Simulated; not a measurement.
Values are calculated unless marked as measured or tabulated.
All-electron atom: neutral uranium in [Rn] 5f2.75 6d1.25 7s2 (fractional occupations, a model configuration). Level of theory: Dirac Kohn-Sham, PBE, spin-unpolarised, spherical densities, finite nucleus; open shells are shared between the two j in proportion to 2j + 1; Fermi nuclear charge, rms radius 5.8571 fm (a radial shooting solver on a logarithmic mesh with Libxc functionals).

Normalised radial functions P(r) = r R(r) (large component), r in bohr:

```
   r/bohr * 5f5/2 (the largest magnitude, 0.866, reaches the edge; | marks zero)
 0.001965                             *
 0.002706                             *
 0.003727                             *
 0.005132                             *
 0.007068                             *
 0.009733                             *
   0.0134                             *
  0.01846                             *
  0.02542                             *
  0.03501                             *
  0.04821                             |*
  0.06639                             | *
  0.09143                             |   *
   0.1259                             |       *
   0.1734                             |           *
   0.2388                             |            *
   0.3288                             |        *
   0.4528                           * |
   0.6236             *               |
   0.8588   *                         |
    1.183  *                          |
    1.629        *                    |
    2.243                *            |
    3.089                      *      |
    4.254                          *  |
    5.858                            *|
    8.067                             *
    11.11                             *
```

5f5/2: eigenvalue -4.436 eV, 1 radial node at r = 0.435 bohr, <r> = 1.45 bohr, 90 % of the charge inside 2.37 bohr.

The calculation behind this took 0.25 s of wall time on one thread of Intel Xeon Platinum 8488C. The host was shared with other jobs, which can slow a run.
